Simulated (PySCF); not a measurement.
Geometry:
| atom | x (Å) | y (Å) | z (Å) |
| --- | --- | --- | --- |
| Br1 | 2.681 | 0.539 | -1.007 |
| Si2 | 0.775 | 0.207 | 0.105 |
| C3 | -0.780 | 1.093 | -0.481 |
| C4 | -1.502 | -0.266 | -0.259 |
| C5 | -0.312 | -1.264 | -0.348 |
| H6 | 1.090 | 0.342 | 1.557 |
| H7 | -1.184 | 1.968 | 0.046 |
| H8 | -0.701 | 1.331 | -1.553 |
| H9 | -2.317 | -0.468 | -0.974 |
| H10 | -1.947 | -0.298 | 0.748 |
| H11 | -0.132 | -1.583 | -1.387 |
| H12 | -0.361 | -2.156 | 0.291 |

Geometry: PBE0-D3(BJ)/def2-SVP; GIAO absolute shieldings from PySCF 2.14.0 with density-fitted response routines, gas phase, non-relativistic, averaged over equivalent atoms.

At PBE0/STO-3G (49 basis functions, 3.8 s wall time on 1 thread of an Arm Neoverse V2, shared host):
```json
{"atoms": "Br1", "σ (ppm)": "3090.1"}
{"atoms": "Si2", "σ (ppm)": "501.3"}
{"atoms": "C4", "σ (ppm)": "204.1"}
{"atoms": "C3/C5", "σ (ppm)": "215.0"}
{"atoms": "H6", "σ (ppm)": "29.68"}
{"atoms": "H10", "σ (ppm)": "31.20"}
{"atoms": "H9", "σ (ppm)": "31.25"}
{"atoms": "H8/H11", "σ (ppm)": "31.44"}
{"atoms": "H7/H12", "σ (ppm)": "31.88"}
```

Problem. Predict the values at PBE0/pcSseg-0 on the same geometry.

Solution. 
```tsv
atoms	σ at PBE0/pcSseg-0	change
Br1	2698.5	-391.6
Si2	331.1	-170.2
C4	175.7	-28.4
C3/C5	171.6	-43.4
H6	27.05	-2.63
H10	31.04	-0.16
H9	30.68	-0.57
H8/H11	31.23	-0.21
H7/H12	31.49	-0.39
```

The largest change is at Br1 (bromine bonded to Si). Cost: 79 basis functions, 6.6 s wall time on 1 thread of an Arm Neoverse V2, shared host.

Relativistic effects, spin–orbit coupling among them, are left out; they matter for Br and for the light atoms bonded to it.
